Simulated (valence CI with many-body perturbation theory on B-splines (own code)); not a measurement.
Lr98+: what each term of the Hamiltonian does

Computed by configuration interaction combined with many-body perturbation theory (CI+MBPT): three valence electrons over a frozen Dirac-Fock core [He], a basis of 11 s, 11 p, 9 d, 7 f, 5 g, 2 h, 1 i functions for each j, with the one-electron correlation potential Σ1, the two-electron term Σ2, the three-electron term Σ3, Breit, model QED; selected CI, second order for the rest (own B-spline code, finite nucleus).

No measured spectrum was set against this ion. As an estimate, large intervals hold to a few tenths of a per cent, small ones and those within an open d or f shell to about a per cent.

Each rung adds one term. CI alone is the Dirac-Coulomb CI over the frozen core; QED comes last and gives the full result, which names the levels. Energies are above (2s^2 2p1/2) J=1/2 on the same rung, in Ry.

Levels are named by their leading jj configuration (3d3/2^4 stands for four electrons in 3d with j = 3/2), which in mixed levels can hold well under half, so a name can repeat and another be missing. Letters in brackets count levels of one name in rising energy.

```csv
Level,CI alone
(2s 2p1/2^2) J=1/2,35.3
(2s^2 2p3/2) J=3/2,538.8
(2s 2p1/2 2p3/2) J=3/2 [a],563.7
(2s 2p1/2 2p3/2) J=5/2,569.2
(2s 2p1/2 2p3/2) J=3/2 [b],577.2
(2s 2p1/2 2p3/2) J=1/2,576.4
(2p1/2^2 2p3/2) J=3/2,612.5
(2s 2p3/2^2) J=5/2,1105.6
(2s 2p3/2^2) J=1/2,1116.3
(2s 2p3/2^2) J=3/2,1117.7
(2p1/2 2p3/2^2) J=3/2,1145.5
(2p1/2 2p3/2^2) J=5/2,1148.8
(2p1/2 2p3/2^2) J=1/2,1153.4
(2p3/2^3) J=3/2,1690.2
(2s^2 3s) J=1/2,1795.6
(2s^2 3p1/2) J=1/2,1806.8
```

Problem. What do these energies become with core correlation, Breit and QED?

Solution. (2s 2p1/2^2) J=1/2 36.1 (+0.81); (2s^2 2p3/2) J=3/2 532.6 (-6.22); (2s 2p1/2 2p3/2) J=3/2 [a] 557.6 (-6.12); (2s 2p1/2 2p3/2) J=5/2 560.6 (-8.67); (2s 2p1/2 2p3/2) J=3/2 [b] 570.0 (-7.19); (2s 2p1/2 2p3/2) J=1/2 570.3 (-6.08); (2p1/2^2 2p3/2) J=3/2 606.6 (-5.92); (2s 2p3/2^2) J=5/2 1091.9 (-13.68); (2s 2p3/2^2) J=1/2 1105.0 (-11.30); (2s 2p3/2^2) J=3/2 1105.2 (-12.60); (2p1/2 2p3/2^2) J=3/2 1132.8 (-12.68); (2p1/2 2p3/2^2) J=5/2 1133.9 (-14.81); (2p1/2 2p3/2^2) J=1/2 1141.4 (-12.00); (2p3/2^3) J=3/2 1671.6 (-18.68); (2s^2 3s) J=1/2 1788.9 (-6.74); (2s^2 3p1/2) J=1/2 1799.9 (-6.86).

Problem. How does the ionisation energy move along the ladder, and which term matters most?

Solution. CI alone 42400, + Σ1 42401, + Σ2 42401, + Σ3 42400, + Breit 42284, + QED 42271 eV. The largest step is Breit, -116 eV. NIST lists 42300 ± 500 eV (theoretical).

Run time: the calculation behind this took 1.8 min of wall time on one thread of Arm Neoverse V1. The host was shared with other jobs, which can slow a run.
